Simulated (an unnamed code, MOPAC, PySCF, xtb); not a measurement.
Donor–acceptor adduct: BFH2 (SMILES BF) (first 4 atoms) with NH3 (SMILES N); geometry from B3LYP-D3(BJ)/def2-TZVP, rigid monomers moved along the line of their centres of mass till B1···N5 is 2.96 Å.
(charge 0, multiplicity 1):
```
atom    x (Å)    y (Å)   z (Å)
----  -------  -------  ------
B     -0.1265  -0.3731  1.4373
F      0.9369   0.3792  0.9221
H     -1.2210   0.0935  1.2095
H     -0.0257  -1.5662  1.2531
N     -0.2053  -0.3516  4.3998
H     -0.2555   0.6318  4.6538
H      0.7019  -0.7073  4.6907
H     -0.9296  -0.8556  4.9034
```

```
level                                                     interaction energy (kJ/mol)  minus MP2/CBS(aug-cc-pVDZ, aug-cc-pVTZ) + ΔCCSD(T)/aug-cc-pVDZ  cost
--------------------------------------------------------  ---------------------------  --------------------------------------------------------------  ----
AM1                                                                             -10.2                                                            22.1     -
GFN1-xTB                                                                        -14.3                                                            17.9     -
HF/STO-3G (no counterpoise)                                                     -27.4                                                             4.8     -
HF/3-21G (no counterpoise)                                                      -55.2                                                           -22.9     -
PBE/def2-TZVPPD                                                                 -34.7                                                            -2.4    ×1
BP86/6-31G* (no counterpoise)                                                   -41.5                                                            -9.2     -
r2SCAN-D3(BJ)/def2-TZVPPD                                                       -36.8                                                            -4.6    ×2
B3LYP/6-31G*                                                                    -36.1                                                            -3.9     -
B3LYP/def2-TZVPPD                                                               -30.8                                                             1.5    ×2
B3LYP-D3(BJ)/def2-TZVPPD                                                        -34.6                                                            -2.4    ×2
PBE0-D4/def2-TZVPPD                                                             -35.7                                                            -3.5    ×1
wB97M-V/def2-TZVPPD                                                             -34.0                                                            -1.8    ×4
MP2/aug-cc-pVTZ                                                                 -32.4                                                            -0.1    ×3
MP2/CBS(aug-cc-pVDZ, aug-cc-pVTZ) + ΔCCSD(T)/aug-cc-pVDZ                        -32.2                                                             0.0    ×8
```

 The comparison column counts from a level with limits of its own.

The rows run from -55.2 (HF/3-21G (no counterpoise)) to -10.2 kJ/mol (AM1). The dispersion term adds -3.9 in B3LYP-D3(BJ). The 3 functionals in def2-TZVPPD without D3 or D4 span 3.9, from PBE to B3LYP.

Monomers are frozen at their geometry in the pair; levels with a basis set take the counterpoise correction. Rows marked so take none.

Frozen-core correlation. CBS(a, b) extrapolates the correlation energy as X⁻³ and adds the Hartree–Fock energy of set b. Rows in 3-21G, 6-31G*, STO-3G carry no dispersion term and start afresh at each structure (6-31G* with six Cartesian d functions). The state reached by AM1 isn't checked.

Run with the unnamed code; MOPAC for AM1 (differences of heats of formation); PySCF for 3-21G rows, 6-31G* rows, STO-3G rows, the dispersion terms; xtb for the GFN methods. Each number belongs to the level named beside it.

Costs are rough ratios of core time to PBE/def2-TZVPPD (about 3 s over the structures, on one shared machine); a dash marks a level with no comparable run of its own.
